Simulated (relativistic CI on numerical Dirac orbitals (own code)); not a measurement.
## Electric-dipole transitions in Rf84+

Method of calculation: Dirac-Coulomb-Breit CI, KLI orbitals optimised for each configuration, QED by a radiative potential, unscaled Slater integrals (own radial code, finite nucleus).

Configurations in the expansion (outside the closed core [Ne]): 3s2.3p6.3d2, 3s2.3p5.3d3, 3s.3p6.3d3, 3s2.3p6.3d.4s, 3s2.3p6.3d.4p, 3s2.3p6.3d.4d, 3s2.3p5.3d2.4s, 3s2.3p6.3d.4f, 3s2.3p5.3d2.4p, 3s2.3p6.4s2, 3s2.3p5.3d2.4d, 3p6.3d4, 3p5.3d5, 3p5.3d4.4s. Double excitations out of closed p, d and f shells are left out; levels of such configurations are missing from the list, as are those of other unlisted configurations, and high levels can miss mixing partners. These lack a partner that the ground configuration has and come out too high: 3s2.3p5.3d2.4p, 3s2.3p5.3d2.4d.

```csv
λ vac (Å),Lower,Upper,A (s⁻¹),E lower (Ry),E upper (Ry)
2.5370,3s2.3p6.3d2 3F_2 [1],3s2.3p5.3d2.4s 3G°_3 [171],1.87e+14,0.000,359.193
2.5381,3s2.3p6.3d2 3F_2 [1],3s2.3p5.3d2.4s 3F°_2 [170],1.65e+14,0.000,359.029
2.5394,3s2.3p6.3d2 3F_3 [3],3s2.3p5.3d2.4s 3G°_4 [190],1.47e+14,26.646,385.504
2.5436,3s2.3p6.3d2 1G_4 [5],3s2.3p5.3d2.4s 1H°_5 [198],1.39e+14,28.179,386.444
5.1238,3s2.3p6.3d2 3F_2 [1],3s2.3p5.3d3 3D°_1 [83],9.77e+13,0.000,177.851
5.1531,3s2.3p6.3d2 3F_3 [3],3s2.3p5.3d3 3F°_3 [93],3.88e+13,26.646,203.483
5.1583,3s2.3p6.3d2 1G_4 [5],3s2.3p5.3d3 1F°_3 [97],7.54e+13,28.179,204.838
5.1754,3s2.3p6.3d2 3F_3 [3],3s2.3p5.3d3 3D°_2 [92],7.34e+13,26.646,202.722
5.1846,3s2.3p6.3d2 1G_4 [5],3s2.3p5.3d3 1G°_4 [94],8.70e+13,28.179,203.943
5.1883,3s2.3p6.3d2 3P_2 [4],3s2.3p5.3d3 3F°_3 [93],4.31e+13,27.845,203.483
5.2026,3s2.3p6.3d2 3F_4 [11],3s2.3p5.3d3 3G°_5 [115],6.68e+13,54.176,229.331
5.2035,3s2.3p6.3d2 3F_4 [11],3s2.3p5.3d3 3F°_4 [114],6.68e+13,54.176,229.301
5.2536,3s2.3p6.3d2 3F_2 [1],3s2.3p5.3d3 3F°_2 [82],5.48e+13,0.000,173.457
5.3668,3s2.3p5.3d3 3H°_6 [17],3s.3p6.3d3 3G_5 [112],7.34e+13,58.578,228.375
5.3848,3s2.3p5.3d3 3F°_3 [9],3s.3p6.3d3 3D_2 [91],8.58e+13,32.928,202.157
5.3927,3s2.3p5.3d3 5G°_4 [14],3s.3p6.3d3 5F_3 [108],6.54e+13,57.938,226.919
14.132,3s2.3p6.3d2 1G_4 [5],3s2.3p5.3d3 1F°_3 [67],6.55e+12,28.179,92.663
14.269,3s2.3p6.3d2 3F_2 [1],3s2.3p5.3d3 3F°_2 [33],5.52e+12,0.000,63.863
14.315,3s2.3p6.3d2 1G_4 [5],3s2.3p5.3d3 1G°_4 [65],6.76e+12,28.179,91.837
14.334,3s2.3p6.3d2 3F_2 [1],3s2.3p5.3d3 3G°_3 [31],5.58e+12,0.000,63.574
```

Terms are leading LS components. Brackets give the number of a level in order of energy, since labels repeat. The list gives strong lines, with weight on those to low levels, without lines whose two gauges differ by over a factor of 2.5, among the lowest 200 of 1552 levels, so that lines to higher ones, which can be the strongest, are missing. Levels whose partners in the same complex of configurations lie outside the list can be far off, and so can their lines. Rates are taken at the computed energies, electric ones in the length gauge.

At this charge energies of transitions that change n are usually good to better than 1 %, and those within a shell (Δn = 0) to a few per cent.

LS names give the leading component of a level, which can be under half, so a name can repeat, a term be missing and a line seem to break the LS rules.

The calculation behind this took 0.94 s on one thread of Arm Neoverse V2. The host was shared with other jobs.
